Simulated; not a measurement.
`N[C](=S)[ZnH]` + NH₃ → `NC(N)=S` + `[ZnH2]` at 700 K and 1 bar (substitution at a C–Zn bond).

Calculated with an electronic-structure code (gas phase, PBE0-D4/def2-TZVP geometries, no zero-point term in ΔE). CCSD(T)/CBS adds triple-zeta CCSD(T) − MP2 to the extrapolated MP2 energy (def2 sets, frozen cores). This one scheme is used for every species. Scalar relativity is left out up to krypton. Each species was taken in one conformer, which may not be the lowest. Close contacts that the SMILES don't draw, and that count in the energies: Zn···S 2.57 Å in `N[C](=S)[ZnH]`.

```json
{"species": "`N[C](=S)[ZnH]`", "CCSD(T)/CBS energy (Eh)": "-2270.69371", "H − E (kJ/mol)": "164.4", "S (J/(mol·K))": "406.7"}
{"species": "NH₃", "CCSD(T)/CBS energy (Eh)": "-56.50880", "H − E (kJ/mol)": "116.9", "S (J/(mol·K))": "226.5"}
{"species": "`NC(N)=S`", "CCSD(T)/CBS energy (Eh)": "-547.64688", "H − E (kJ/mol)": "218.2", "S (J/(mol·K))": "371.9"}
{"species": "`[ZnH2]`", "CCSD(T)/CBS energy (Eh)": "-1779.54550", "H − E (kJ/mol)": "57.4", "S (J/(mol·K))": "237.3"}
```

H − E and S are ideal-gas, rigid-rotor, harmonic terms from PBE0-D4/def2-TZVP, for one conformer and one mirror image of each species. 1 Eh = 2625.50 kJ/mol, R = 8.31446 J/(mol·K).

Q: By hand: ΔE, ΔH, ΔS and ΔG.

A: ΔE = (-547.64688) + (-1779.54550) − (-2270.69371) − (-56.50880) = 0.01013 Eh = 26.6 kJ/mol. Δ(H − E) = 218.2 + 57.4 − 164.4 − 116.9 = -5.7, so ΔH = 20.9 kJ/mol. ΔS = 371.9 + 237.3 − 406.7 − 226.5 = -24.0 J/(mol·K). ΔG = 20.9 − 700 × (-24.0)/1000 = 37.7 kJ/mol.

Q: By hand: the equilibrium constant, and the temperature at which ΔG would vanish if ΔH and ΔS stayed fixed.

A: log₁₀ K = −ΔG/(RT ln 10) = -2.8. ΔH and −TΔS have one sign here, so there is no such temperature.

TΔS isn't small against ΔH here. A doubt of 5 kJ/mol in ΔE shifts log₁₀ K by 0.4 here. Other conformers and mirror images would add mixing entropy, several J/(mol·K) or more a flexible species. These are equilibria of isolated gas molecules and say nothing of rates. Largest T1 diagnostic: 0.019 (customary marks: 0.02 for closed shells, 0.045 for open ones).

Wall times of runs on species here (3 to 8 atoms): PBE0-D4/def2-TZVP relaxation (4 runs), 2.4 to 20 s each; PBE0-D4/def2-TZVP vibrational analysis (4 runs), 7.5 to 97 s each. They ran on 2 to 4 threads of various AMD EPYC, Arm Neoverse and Intel Xeon processors (where recorded). Some hosts were shared, and the program was a development build.
